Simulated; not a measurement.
Basis-set extrapolation for CH$_{6}$BClSi$_{2}$ (`ClC1B[SiH2][SiH2]1`) (PBE0-D4/def2-TZVP geometry, frozen core). Multiplicity 1, RHF reference.

```
                       def2-TZVPP    def2-QZVPP
                 HF  -1103.406492  -1103.439560
    MP2 correlation     -0.706278     -0.760660
CCSD(T) correlation     -0.807050       not run
```

Energies in hartree. Use E(X) = E(∞) + A·exp(−7.88·√X) for Hartree–Fock and E(X) = E(∞) + B·X^(−2.97) for correlation, with X = 3 and 4, and add CCSD(T) minus MP2 of the smaller set to the MP2 limit.

What is the CCSD(T) energy at the basis-set limit?

HF limit: -1103.439560 + (-0.033068) × 0.13774 = -1103.44411. MP2 limit: -0.760660 + (-0.054382) × 0.74074 = -0.80094. Higher-order term: -0.807050 − (-0.706278) = -0.10077. Total: -1104.34582 hartree, 3.60 eV below CCSD(T)/def2-TZVPP.

Wall times of runs on this molecule (11 atoms): PBE0-D4/def2-TZVPP single point, 5.5 s; PBE0-D4/def2-TZVP vibrational analysis, 3.8 min. They ran on 4 threads of Arm Neoverse V1 (where recorded). Some hosts were shared, and the program was a development build.
